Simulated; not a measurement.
# Energy profile

The step: CH₄OSSi ([OH][C]([SiH3])[S]) + HF → CH₄OSSi ([O][C]([SiH3])[SH]) + HF; bonds formed: H1–F7, S5–H6; bonds broken: H1–O2, H6–F7 (atoms numbered as in the saddle structure below).

```
atom    x (Å)    y (Å)    z (Å)
  H1  -0.0225   1.2505  -1.6049
  O2  -0.1242   0.1449  -1.2589
  C3   0.0094   0.1003  -0.0019
 Si4  -0.1117  -1.6212   0.8226
  S5   0.2884   1.4759   0.9494
  H6   0.2546   2.3147  -0.3252
  F7   0.1281   2.4269  -1.5919
  H8   0.0330  -1.4569   2.2859
  H9   0.9797  -2.4504   0.2590
 H10  -1.4350  -2.1847   0.4659
```

Electronic energies by CCSD(T) at an estimated basis limit (MP2 extrapolated from triple and quadruple zeta, plus CCSD(T) − MP2 in triple zeta), on PBE0-D4/def2-TZVP structures; CH$_{5}$FOSSi, singlet; no counterpoise correction. Basis: def2-TZVPP and def2-QZVPP; cores frozen in the correlated methods. Extrapolation: Hartree–Fock as exp(−7.88 √X), correlation as X^−2.97.

Question: Give the profile in eV, counted from the separated reactants. (To be estimated.)

Answer: By the calculation:
```csv
point,eV
"separated: CH$_{4}$OSSi (linked as [OH][C]([SiH3])[S]; H1, O2, C3, Si4, S5, H8, H9, H10; singlet) + HF (H6, F7; singlet)",0.000
start structure,-0.395
saddle,0.147
end structure,-0.399
"separated: HF (H1, F7; singlet) + CH$_{4}$OSSi (linked as [O][C]([SiH3])[SH]; O2, C3, Si4, S5, H6, H8, H9, H10; singlet)",0.015
```

T1 diagnostic: at most 0.019.

For scale, one of the runs: CCSD(T)/def2-TZVPP, 247 basis functions, launched by `dft run in.yaml --threads 4 --pin off --events-out ev --progress --plain --max-ram 9574MiB`. Hardware: 4 CPU threads of an Intel Xeon, shared host. Wall time 3.4 min; peak host memory 5.1 GiB.
